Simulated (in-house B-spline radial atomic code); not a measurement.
Pu⁸⁺: [He] 2s1 2p6 3s2 3p6 3d10 4s2 4p6 4d10 4f14 5s2 5p6 5d10 5f3 6s2 6p4 (with a hole in an inner shell)

Computed with an all-electron radial atomic-structure program (B-spline basis): Dirac-Hartree-Fock, average of configuration, Fermi nucleus of rms radius 5.8948 fm.

Effective charges: Z_r = [3n² - l(l+1)]/(2<r>) from the radius, Z_e = n√(-2ε) from the energy, and Slater's rules. Values are occupation-weighted means over j. An effective charge above Z reflects the relativistic contraction of the inner shells.

```
shell  electrons   ε (eV)  <r> (bohr)     Z_r    Z_e  Slater
   1s          2  -123260     0.01323  113.41  95.18   93.70
   2s          1   -23722     0.05465  109.80  83.51   90.20
   2p          6   -20006     0.05095   98.13  76.69   90.20
   3s          2  -6233.3      0.1414   95.48  64.21   83.60
   3p          6  -5191.7      0.1449   86.24  58.60   83.60
   3d         10  -4146.7      0.1332   78.82  52.37   73.85
   4s          2  -1752.8      0.3061   78.41  45.40   67.25
   4p          6  -1399.3      0.3269   70.36  40.57   67.25
   4d         10  -1000.2      0.3396   61.83  34.30   55.85
   4f         14  -599.59      0.3328   54.08  26.55   44.45
   5s          2  -498.99      0.6332   59.22  30.28   37.35
   5p          6  -382.14       0.703   51.92  26.50   37.35
   5d         10  -242.11      0.8105   42.56  21.09   23.85
   6s          2  -162.16       1.307   41.30  20.71   15.40
   6p          4  -127.36       1.494   35.48  18.36   15.40
   5f          3  -119.38       1.055   29.86  14.81   16.30
```

The least bound orbital is 5f7/2 at -118.7 eV, while the most diffuse is 6p3/2 (<r> = 1.542 bohr against 1.062 bohr): energy order and size order differ. The part-filled 2s shell lies below the filled 6s shell in orbital energy.

Spin-orbit splittings of the orbital energies (j = l + 1/2 above j = l - 1/2 when positive): 2p 4308 eV, 3p 1018 eV, 3d 206.3 eV, 4p 273.6 eV, 4d 51.26 eV, 4f 13.78 eV, 5p 67.63 eV, 5d 10.75 eV, 6p 15.38 eV, 5f 1.498 eV.

For the 1s electron the small component carries 13.4 % of the norm, the zero-frequency Breit interaction raises the level by 535.8 eV, self-energy by 382.3 eV, and vacuum polarisation lowers it by 98.33 eV.

Cost: the calculation behind this took 3.4 s (wall time) on one thread (processor not recorded).
